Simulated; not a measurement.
A geometry optimisation was started from the structure below. C5H12O (intended: SMILES CC(C)(C)CO), flat 2D drawing with 0.05 A of noise.

```xyz
18

C      0.0618     1.5374     0.0058
C     -0.2480     0.0103     0.0683
C     -0.5274    -1.4158    -0.0314
C     -1.6606     0.2651    -0.0764
C      1.2058    -0.3200     0.0127
O      2.7408    -0.6080    -0.0896
H      1.1438     1.4914     0.0011
H     -1.0389     1.8449    -0.0459
H      0.4606     2.5207     0.0523
H      0.4765    -1.8007     0.0084
H     -1.7226    -1.3930     0.0218
H     -0.6876    -2.5829     0.0255
H     -2.0455    -0.7660     0.0244
H     -1.6282     1.4125     0.0308
H     -2.7400     0.4924     0.0246
H      1.5988     0.7405    -0.0447
H      1.2118    -1.5012    -0.0179
H      3.3988     0.0725     0.0303
```
Charge 0, spin multiplicity 1.

Level of theory: B3LYP (VWN5)-D3(BJ)/def2-TZVP, restricted.

After 82 energy evaluations the energy has fallen by 725.3 kcal/mol and it ends as a complex of C4H8 + CH4O (closest contact C2···H18 2.4 Å), SMILES C=C(C)C.CO. Against the intended bonding: No longer counted as bonds: C2–C5 (1.49 → 3.91 Å), C3–H10 (1.08 → 3.97 Å). Newly counted as bonds: C5–H10 (1.65 → 1.10 Å). The end point (C1): minimum of the loosely bound pieces.

Final geometry:
```xyz
18

C     -0.5299     1.6522     1.3048
C     -0.9196     0.3466     0.6738
C     -0.7995    -0.8168     1.3145
C     -1.4334     0.4345    -0.7343
C      1.9675    -1.2468    -1.4296
O      2.0270    -0.2495    -0.4239
H      0.2621     2.1339     0.7240
H     -1.3790     2.3422     1.3168
H     -0.1770     1.5200     2.3273
H      2.0789    -2.2566    -1.0175
H     -1.0840    -1.7521     0.8472
H     -0.4291    -0.8680     2.3314
H     -1.6983    -0.5449    -1.1322
H     -0.6790     0.8839    -1.3866
H     -2.3170     1.0779    -0.7817
H      1.0311    -1.2041    -1.9990
H      2.7942    -1.0640    -2.1159
H      1.2849    -0.3882     0.1809
```

Another start of this set ends 17.1 kcal/mol lower at this level (the intended structure, SMILES CC(C)(C)CO; C1). Distances between the pieces and their soft modes are only loosely converged. Bonds are judged by distance (1.2 times the sum of covalent radii, 1.32 for bridging hydrogen, 1.5 where pieces are held stiffly; atoms across a flat four-ring of two O, N, S or halogen bridges, and doubly bridged s-block atoms, are not joined).
